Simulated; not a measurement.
Isoelectronic series with 82 electrons, all held in the configuration [Hg] 6p2, which need not be the ground one along the series. Method: Dirac Kohn-Sham, PBE, spin-unpolarised, spherical densities, point nucleus; open shells fill j = l - 1/2 first; computed with a radial shooting solver on a logarithmic mesh with Libxc functionals. Total energies (hartree) and mean radii <r> (bohr) (* marks an orbital that is empty in some or all of the ions):

ion    E (hartree)  6p3/2*   6p1/2   6s1/2
Pb     -20928.6336   3.655   3.094   2.335
Th8+   -26522.8366   1.704   1.561   1.445
Cf16+  -33034.9066   1.261   1.150   1.097
Sg24+  -40614.8493   1.021  0.9189  0.8880
Fl32+  -49516.8347  0.8631  0.7616  0.7420

Time and hardware: 5 timed runs behind this took 0.21 to 0.22 s of wall time each (median 0.22 s), on one thread (processor not recorded).
